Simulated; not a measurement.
The numbers below are computed, except where a source is named.
Ac66+, 23 electrons, occupied as [Ar] 3d5.

Code: a radial shooting solver on a logarithmic mesh with Libxc functionals. Model: Dirac Kohn-Sham, LB94 model potential, spin-unpolarised, spherical densities, finite nucleus; open shells fill j = l - 1/2 first; Fermi nuclear charge, rms radius 5.6697 fm.

Energy parts (eV):
| part | energy |
|---|---|
| kinetic | 717869.92 |
| electron-nucleus | -1361445.81 |
| Hartree | 72252.79 |
(The LB94 potential has no energy functional, so no total or exchange-correlation energy is given.)

Orbitals (lengths in bohr, moments of r in powers of bohr; r(max) is where P^2 peaks; r(90%) holds 90 % of the orbital's charge):
orbital  occ.  eigenvalue (eV)      <r^2>  r(90%)       <r^4>    r(max)  small-component weight
1s1/2       2        -111980.7  0.0002866  0.0264   2.322e-07  0.008610                1.18e-01
2s1/2       2        -24553.55   0.004199  0.0931  0.00003121   0.05088                2.79e-02
2p1/2       2        -23891.29   0.002905  0.0808  0.00001791   0.03655                2.80e-02
2p3/2       4        -20586.88   0.004042  0.0935  0.00003187   0.04507                2.41e-02
3s1/2       2        -9268.250    0.02541   0.218   0.0009629    0.1405                1.03e-02
3p1/2       2        -8991.114    0.02263   0.209   0.0008005    0.1298                1.02e-02
3p3/2       4        -8163.009    0.02775   0.230    0.001177    0.1456                9.14e-03
3d3/2       4        -7755.134    0.02035   0.204   0.0007015    0.1109                8.98e-03
3d5/2       1        -7576.100    0.02169   0.209   0.0007845    0.1151                8.70e-03
4s1/2       0        -4801.360    0.09192   0.404     0.01169    0.2871                5.11e-03
4p1/2       0        -4682.379    0.08814   0.398     0.01094    0.2796                5.06e-03
4p3/2       0        -4368.232     0.1017   0.427     0.01446    0.3027                4.68e-03

The highest occupied level is 3d5/2 at -7576.1 eV. The density falls to 0.001 e/bohr^3 at r = 0.50 bohr. The electron density at the nucleus is 4.814e+06 e/bohr^3. Summed over all electrons, <r^2> = 0.3411 bohr^2, which gives a Langevin (diamagnetic) susceptibility term of -0.27 x 10^-6 cm^3/mol.

Timing: the calculation behind this took 0.08 s of wall time on one thread (processor not recorded).
